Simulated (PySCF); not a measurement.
These are PySCF with PBE-D3(BJ)/def2-TZVP values and carry that method's errors.

```python
import json, numpy as np
from pyscf import gto, dft
from fastk import lowrank_exchange
atoms = """
Si     2.221092     0.308675    -0.158410
C      0.404322    -0.233296    -0.346542
N     -0.530297     0.347699     0.302880
Si    -2.232398    -0.086927     0.183082
H      3.037255    -0.872114     0.268658
H      2.731286     0.754730    -1.493937
H      2.321575     1.410724     0.839581
H      0.196821    -1.077529    -1.049936
H     -2.473332    -1.228103    -0.767534
H     -2.975047     1.122626    -0.280095
H     -2.700004    -0.460396     1.550841
"""
def scf(charge, spin, dm0=None):
    mol = gto.M(atom=atoms, basis='def2-tzvp', ecp={}, charge=charge, spin=spin, verbose=4, max_memory=5040)
    mf = dft.KS(mol, xc='pbe').density_fit(auxbasis="def2-universal-jkfit")
    mf.disp = 'd3bj'
    mf.grids.level = 3
    mf.conv_tol = 1e-8
    mf.max_cycle = 60
    mf.kernel(dm0)
    if not mf.converged:
        mf = mf.newton().run(mf.mo_coeff, mf.mo_occ).undo_soscf()
    return mf
mf = scf(0, 0)
lowrank_exchange(mf)  # same exchange matrices as the stock routine, built faster for response steps
e, occ = np.ravel(mf.mo_energy), np.ravel(mf.mo_occ)
ev = 27.211386245988
occupied, empty = np.sort(e[occ > 0]) * ev, np.sort(e[occ == 0]) * ev
print("highest occupied levels (eV):", np.round(occupied[-6:], 3))
print("lowest empty levels (eV):", np.round(empty[:6], 3))
res = dict(converged=bool(mf.converged), energy=mf.e_tot, dispersion=float(mf.get_dispersion()) if mf.do_disp() else 0.0, nlc=bool(mf.do_nlc()), nao=mf.mol.nao, cycles=mf.cycles,
           occupied=occupied[-8:].tolist(), empty=empty[:8].tolist(), dipole=mf.dip_moment().tolist(), s2=float(mf.spin_square()[0]),
           mulliken=mf.mulliken_pop(verbose=3)[1].tolist(), meta_lowdin=mf.mulliken_meta(verbose=3)[1].tolist())
mf.grids = dft.gen_grid.Grids(mf.mol).set(level=1).build()  # coarser grid for the response steps
for singlet, n in ((True, 6), (False, 3)):
    td = mf.TDA(); td.singlet = singlet; td.nstates = n; td.conv_tol = 1e-4; td.kernel(); td.analyze(verbose=3)
    res["singlets" if singlet else "triplets"] = dict(e=(td.e * ev).tolist(), converged=np.ravel(td.converged).tolist(), f=td.oscillator_strength().tolist() if singlet else None)
dm = mf.make_rdm1()
res["vertical"] = []
for charge, spin in [(1, 1)]:
    ion = scf(charge, spin, np.array([dm / 2, dm / 2]) if dm.ndim == 2 else dm.sum(0))
    res["vertical"].append(dict(charge=charge, spin=spin, energy=ion.e_tot, converged=bool(ion.converged), s2=float(ion.spin_square()[0]), homo=float(np.ravel(ion.mo_energy)[np.ravel(ion.mo_occ) > 0].max() * ev)))
json.dump(res, open("result.json", "w"))
```

Output (fastk is a local helper that only speeds up exchange builds; the second block of atomic charges is the meta-Löwdin one):

```
nuclear repulsion = 193.345573732312
number of shells = 76
number of NR pGTOs = 274
number of NR cGTOs = 178
basis = def2-tzvp
ecp = {}

******** <class 'pyscf.df.df_jk.DFRKS'> ********
method = DFRKS
initial guess = minao
damping factor = 0
level_shift factor = 0
DIIS = <class 'pyscf.scf.diis.CDIIS'>
diis_start_cycle = 1
diis_space = 8
diis_damp = 0
SCF conv_tol = 1e-08
SCF conv_tol_grad = None
SCF max_cycles = 60
direct_scf = False
XC library pyscf.dft.libxc version 7.1.2
    S. Lehtola, C. Steigemann, M. J. T. Oliveira, and M. A. L. Marques,  SoftwareX 7, 1–5 (2018)
XC functionals = pbe
    J. P. Perdew, K. Burke, and M. Ernzerhof,  Phys. Rev. Lett. 77, 3865 (1996)
    J. P. Perdew, K. Burke, and M. Ernzerhof,  Phys. Rev. Lett. 78, 1396 (1997)
    J. P. Perdew, K. Burke, and M. Ernzerhof,  Phys. Rev. Lett. 77, 3865 (1996)
    J. P. Perdew, K. Burke, and M. Ernzerhof,  Phys. Rev. Lett. 78, 1396 (1997)
radial grids:
    Treutler-Ahlrichs [JCP 102, 346 (1995); DOI:10.1063/1.469408] (M4) radial grids

becke partition: Becke, JCP 88, 2547 (1988); DOI:10.1063/1.454033
grids dens level: 3
symmetrized grids: False
small_rho_cutoff = 0
Initial guess from minao.
tot grids = 135040
Calc dispersion correction with DFTD3.
Parameters: xc=pbe, version=d3bj, atm=False
init E= -675.594945061024
  HOMO = -0.270637942647525  LUMO = -0.136943567454971  gap/eV = 3.63801
cycle= 1 E= -675.613482698269  delta_E= -0.0185  |g|= 0.425  |ddm|= 2.44
  HOMO = -0.117348293345344  LUMO = -0.0322102948961565  gap/eV = 2.31672
cycle= 2 E= -675.408688309178  delta_E= 0.205  |g|= 0.994  |ddm|= 1.58
  HOMO = -0.207188222067217  LUMO = -0.0872243812557727  gap/eV = 3.26438
cycle= 3 E= -675.646422807032  delta_E= -0.238  |g|= 0.19  |ddm|= 1.23
  HOMO = -0.21076413199771  LUMO = -0.0989785714167688  gap/eV = 3.04184
cycle= 4 E= -675.653385077833  delta_E= -0.00696  |g|= 0.0776  |ddm|= 0.14
  HOMO = -0.205873526018678  LUMO = -0.0915820007121901  gap/eV = 3.11003
cycle= 5 E= -675.654998392106  delta_E= -0.00161  |g|= 0.0141  |ddm|= 0.0748
  HOMO = -0.207405171956111  LUMO = -0.0934124246434074  gap/eV = 3.10190
cycle= 6 E= -675.655058697307  delta_E= -6.03e-05  |g|= 0.00234  |ddm|= 0.0158
  HOMO = -0.206949555451622  LUMO = -0.0929856406447129  gap/eV = 3.10112
cycle= 7 E= -675.655060690215  delta_E= -1.99e-06  |g|= 0.00043  |ddm|= 0.0036
  HOMO = -0.206964089031903  LUMO = -0.09300283043207  gap/eV = 3.10104
cycle= 8 E= -675.655060747668  delta_E= -5.75e-08  |g|= 0.000113  |ddm|= 0.000632
  HOMO = -0.206965068242187  LUMO = -0.0930042226025449  gap/eV = 3.10103
cycle= 9 E= -675.655060751333  delta_E= -3.66e-09  |g|= 2.68e-05  |ddm|= 0.000132
  HOMO = -0.206962608137527  LUMO = -0.0930023136629998  gap/eV = 3.10102
Extra cycle  E= -675.655060751262  delta_E= 7.07e-11  |g|= 3.27e-05  |ddm|= 6.79e-05
converged SCF energy = -675.655060751262
highest occupied levels (eV): [-9.46  -8.626 -8.522 -8.171 -7.793 -5.632]
lowest empty levels (eV): [-2.531 -0.5   -0.174  0.447  0.662  0.798]
Calc dispersion correction with DFTD3.
Parameters: xc=pbe, version=d3bj, atm=False
Dipole moment(X, Y, Z, Debye):  0.24568, -0.77416, -0.71171
 ** Mulliken atomic charges  **
charge of    0Si =      0.16189
charge of    1C =     -0.09824
charge of    2N =     -0.22727
charge of    3Si =      0.22555
charge of    4H =     -0.01945
charge of    5H =     -0.01900
charge of    6H =     -0.00934
charge of    7H =      0.07830
charge of    8H =     -0.04857
charge of    9H =     -0.02193
charge of   10H =     -0.02193
 ** Mulliken atomic charges  **
charge of    0Si =      0.41391
charge of    1C =     -0.14426
charge of    2N =     -0.42096
charge of    3Si =      0.54390
charge of    4H =     -0.07156
charge of    5H =     -0.07074
charge of    6H =     -0.06190
charge of    7H =      0.07604
charge of    8H =     -0.10831
charge of    9H =     -0.07805
charge of   10H =     -0.07808
tot grids = 40432

******** <class 'pyscf.tdscf.rks.TDA'> for <class 'pyscf.df.df_jk.DFRKS'> ********
nstates = 6 singlet
deg_eia_thresh = 1.000e-03
wfnsym = None
conv_tol = 0.0001
eigh lindep = 1e-12
eigh level_shift = 0
eigh max_cycle = 100

Excitation energies (eV)
[3.40912841 5.25228184 5.57326518 5.74749398 6.00943226 6.05691883]

** Singlet excitation energies and oscillator strengths **
Excited State   1:      3.40913 eV    363.68 nm  f=0.0020
Excited State   2:      5.25228 eV    236.06 nm  f=0.0076
Excited State   3:      5.57327 eV    222.46 nm  f=0.0462
Excited State   4:      5.74749 eV    215.72 nm  f=0.0016
Excited State   5:      6.00943 eV    206.32 nm  f=0.2552
Excited State   6:      6.05692 eV    204.70 nm  f=0.0020

******** <class 'pyscf.tdscf.rks.TDA'> for <class 'pyscf.df.df_jk.DFRKS'> ********
nstates = 3 triplet
deg_eia_thresh = 1.000e-03
wfnsym = None
conv_tol = 0.0001
eigh lindep = 1e-12
eigh level_shift = 0
eigh max_cycle = 100

Excitation energies (eV)
[2.72159362 4.57908381 4.9615371 ]

** Triplet excitation energies and oscillator strengths **
Excited State   1:      2.72159 eV    455.56 nm  f=0.0000
Excited State   2:      4.57908 eV    270.76 nm  f=0.0000
Excited State   3:      4.96154 eV    249.89 nm  f=0.0000

nuclear repulsion = 193.345573732312
number of shells = 76
number of NR pGTOs = 274
number of NR cGTOs = 178
basis = def2-tzvp
ecp = {}

******** <class 'pyscf.df.df_jk.DFUKS'> ********
method = DFUKS
initial guess = minao
damping factor = 0
level_shift factor = 0
DIIS = <class 'pyscf.scf.diis.CDIIS'>
diis_start_cycle = 1
diis_space = 8
diis_damp = 0
SCF conv_tol = 1e-08
SCF conv_tol_grad = None
SCF max_cycles = 60
direct_scf = False
number electrons alpha = 24  beta = 23
XC library pyscf.dft.libxc version 7.1.2
    S. Lehtola, C. Steigemann, M. J. T. Oliveira, and M. A. L. Marques,  SoftwareX 7, 1–5 (2018)
XC functionals = pbe
    J. P. Perdew, K. Burke, and M. Ernzerhof,  Phys. Rev. Lett. 77, 3865 (1996)
    J. P. Perdew, K. Burke, and M. Ernzerhof,  Phys. Rev. Lett. 78, 1396 (1997)
    J. P. Perdew, K. Burke, and M. Ernzerhof,  Phys. Rev. Lett. 77, 3865 (1996)
    J. P. Perdew, K. Burke, and M. Ernzerhof,  Phys. Rev. Lett. 78, 1396 (1997)
radial grids:
    Treutler-Ahlrichs [JCP 102, 346 (1995); DOI:10.1063/1.469408] (M4) radial grids

becke partition: Becke, JCP 88, 2547 (1988); DOI:10.1063/1.454033
grids dens level: 3
symmetrized grids: False
small_rho_cutoff = 0
tot grids = 135040
Calc dispersion correction with DFTD3.
Parameters: xc=pbe, version=d3bj, atm=False
init E= -675.655060751262
  alpha nocc = 24  HOMO = -0.20696899376253  LUMO = -0.0930063917814792
  beta  nocc = 23  HOMO = -0.286375932623579  LUMO = -0.206968993762526

WARN: HOMO -0.20696899376253 >= LUMO -0.206968993762526

cycle= 1 E= -675.263541844649  delta_E= 0.392  |g|= 0.326  |ddm|= 0.623
  alpha nocc = 24  HOMO = -0.497239302845412  LUMO = -0.423129670183489
  beta  nocc = 23  HOMO = -0.50123706582001  LUMO = -0.495339477942096
  HOMO = -0.497239302845  LUMO = -0.495339477942  gap/eV = 0.05170
cycle= 2 E= -674.562217578576  delta_E= 0.701  |g|= 1.13  |ddm|= 1.01
  alpha nocc = 24  HOMO = -0.487828138466868  LUMO = -0.334876525557288
  beta  nocc = 23  HOMO = -0.489699414384603  LUMO = -0.451028649666075
  HOMO = -0.487828138467  LUMO = -0.451028649666  gap/eV = 1.00137
cycle= 3 E= -675.329857575809  delta_E= -0.768  |g|= 0.0683  |ddm|= 0.798
  alpha nocc = 24  HOMO = -0.474576861971864  LUMO = -0.32135423051032
  beta  nocc = 23  HOMO = -0.471467099202762  LUMO = -0.434616936163934
  HOMO = -0.471467099203  LUMO = -0.434616936164  gap/eV = 1.00274
cycle= 4 E= -675.332319741572  delta_E= -0.00246  |g|= 0.0436  |ddm|= 0.141
  alpha nocc = 24  HOMO = -0.476496634587272  LUMO = -0.322207870058612
  beta  nocc = 23  HOMO = -0.475020525588835  LUMO = -0.433592784692699
  HOMO = -0.475020525589  LUMO = -0.433592784693  gap/eV = 1.12731
cycle= 5 E= -675.333792190364  delta_E= -0.00147  |g|= 0.0125  |ddm|= 0.0596
  alpha nocc = 24  HOMO = -0.477958935352362  LUMO = -0.3212713945525
  beta  nocc = 23  HOMO = -0.476497131976123  LUMO = -0.432980045807597
  HOMO = -0.476497131976  LUMO = -0.432980045808  gap/eV = 1.18416
cycle= 6 E= -675.333796840047  delta_E= -4.65e-06  |g|= 0.0132  |ddm|= 0.0177
  alpha nocc = 24  HOMO = -0.477994425885631  LUMO = -0.322801656256416
  beta  nocc = 23  HOMO = -0.476690264396603  LUMO = -0.433559925023577
  HOMO = -0.476690264397  LUMO = -0.433559925024  gap/eV = 1.17364
cycle= 7 E= -675.333893585655  delta_E= -9.67e-05  |g|= 0.00331  |ddm|= 0.00877
  alpha nocc = 24  HOMO = -0.477815911175677  LUMO = -0.322759975462361
  beta  nocc = 23  HOMO = -0.476577521329916  LUMO = -0.433441493053699
  HOMO = -0.47657752133  LUMO = -0.433441493054  gap/eV = 1.17379
cycle= 8 E= -675.33389910807  delta_E= -5.52e-06  |g|= 0.000812  |ddm|= 0.00264
  alpha nocc = 24  HOMO = -0.477787231330412  LUMO = -0.322881136588208
  beta  nocc = 23  HOMO = -0.476563578440686  LUMO = -0.433494797207086
  HOMO = -0.476563578441  LUMO = -0.433494797207  gap/eV = 1.17196
cycle= 9 E= -675.333899758652  delta_E= -6.51e-07  |g|= 0.00026  |ddm|= 0.00106
  alpha nocc = 24  HOMO = -0.477818269672913  LUMO = -0.322874055341913
  beta  nocc = 23  HOMO = -0.476591921163742  LUMO = -0.433474212515367
  HOMO = -0.476591921164  LUMO = -0.433474212515  gap/eV = 1.17329
cycle= 10 E= -675.333899852796  delta_E= -9.41e-08  |g|= 0.000109  |ddm|= 0.00042
  alpha nocc = 24  HOMO = -0.477817343151468  LUMO = -0.322881748181942
  beta  nocc = 23  HOMO = -0.476588917249637  LUMO = -0.433472145818566
  HOMO = -0.47658891725  LUMO = -0.433472145819  gap/eV = 1.17327
cycle= 11 E= -675.333899868511  delta_E= -1.57e-08  |g|= 8.37e-05  |ddm|= 0.000189
  alpha nocc = 24  HOMO = -0.477818079155844  LUMO = -0.322895138942805
  beta  nocc = 23  HOMO = -0.476588967391982  LUMO = -0.433478713373578
  HOMO = -0.476588967392  LUMO = -0.433478713374  gap/eV = 1.17309
cycle= 12 E= -675.333899874579  delta_E= -6.07e-09  |g|= 2.22e-05  |ddm|= 0.000125
  alpha nocc = 24  HOMO = -0.477817167121374  LUMO = -0.322887672639869
  beta  nocc = 23  HOMO = -0.476587182467484  LUMO = -0.433470625682631
  HOMO = -0.476587182467  LUMO = -0.433470625683  gap/eV = 1.17326
Extra cycle  E= -675.333899872699  delta_E= 1.88e-09  |g|= 6.6e-05  |ddm|= 4.83e-05
converged SCF energy = -675.333899872699  <S^2> = 0.75427708  2S+1 = 2.0042725
```

Cost: very roughly 2.3 core-minutes.
